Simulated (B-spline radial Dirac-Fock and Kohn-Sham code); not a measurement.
# No⁷⁰⁺: scattering cross sections and density moments

System: nobelium as No⁷⁰⁺, [Ar] 3d10 4s2 4p2.

The computed values come from a radial atomic solver: Dirac-Fock orbitals of the configuration average with a finite nucleus.

```
Sum of ⟨r⟩                          : 3.590 bohr
Sum of ⟨r²⟩                         : 0.6199 bohr²
Sum of ⟨1/r⟩                        : 782.83 per bohr
Langevin diamagnetic susceptibility : -0.491 × 10⁻⁶ cm³/mol
Lamb shielding (α²/3)Σ⟨1/r⟩         : 13900 ppm
```

Coherent scattering is the Thomson cross section weighted by f₀², without anomalous dispersion; incoherent scattering is Klein-Nishina weighted by S. The Lamb formula is the non-relativistic shielding expression. Electron correlation is left out. A dash stands where the photon energy is too low for the impulse approximation behind that column.

| hν (keV) | coherent (b) | incoherent (b) | incoherent per electron (b) |
| --- | --- | --- | --- |
| 1 | 680.6 | – | – |
| 2 | 678.7 | – | – |
| 5 | 665.8 | – | – |
| 8.0478 | 642.6 | – | – |
| 30 | 378.1 | 4.217 | 0.132 |
| 50 | 221.6 | 6.521 | 0.204 |
| 200 | 28.18 | 10.05 | 0.314 |
| 500 | 5.665 | 8.444 | 0.264 |

Incoherent scattering overtakes coherent scattering between 200 and 500 keV.
